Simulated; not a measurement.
C2H8OSi (SMILES OCC[SiH3]) moved off its minimum; all values from the program, cores frozen in correlated methods.
(charge 0, multiplicity 1)
```xyz
12

O      2.2086    -0.8916     0.1874
C      0.9250    -0.5787     0.6043
C      0.2054     0.2984    -0.4821
Si    -1.6402     0.6156    -0.1285
H      2.7168    -0.0921     0.2030
H      0.3875    -1.5987     0.5414
H      0.8432    -0.1918     1.4779
H      0.3040    -0.1275    -1.5009
H      0.6862     1.2786    -0.5078
H     -1.8701     1.1766     1.1744
H     -2.1762     1.4375    -1.2160
H     -2.3974    -0.7244    -0.2146
```

Forces at MP2/cc-pV(T+d)Z (eV/Å):

```tsv
atom	Fx	Fy	Fz
O1	1.025	-0.611	0.203
C2	-2.189	-4.132	-7.833
C3	-0.161	0.028	0.680
Si4	0.073	-1.786	-1.078
H5	0.521	0.618	-0.044
H6	0.683	1.593	0.629
H7	-0.339	2.567	5.945
H8	0.034	0.009	0.718
H9	0.109	0.106	-0.063
H10	-0.096	0.436	0.678
H11	-0.138	0.334	-0.005
H12	0.480	0.838	0.170
```

**Question.** Give the forces (eV/Å), the total energy and the dipole at CCSD(T)/cc-pV(T+d)Z.

**Answer.** 
```
atom      Fx      Fy      Fz
----  ------  ------  ------
O1     1.112  -0.608   0.180
C2    -2.129  -4.091  -7.735
C3    -0.193   0.044   0.654
Si4    0.082  -1.754  -1.054
H5     0.524   0.607  -0.047
H6     0.607   1.460   0.628
H7    -0.338   2.576   5.990
H8     0.045  -0.027   0.618
H9     0.158   0.201  -0.074
H10   -0.116   0.465   0.751
H11   -0.171   0.378  -0.072
H12    0.419   0.748   0.162
```
Energy -445.0270 hartree, dipole 1.70 D.
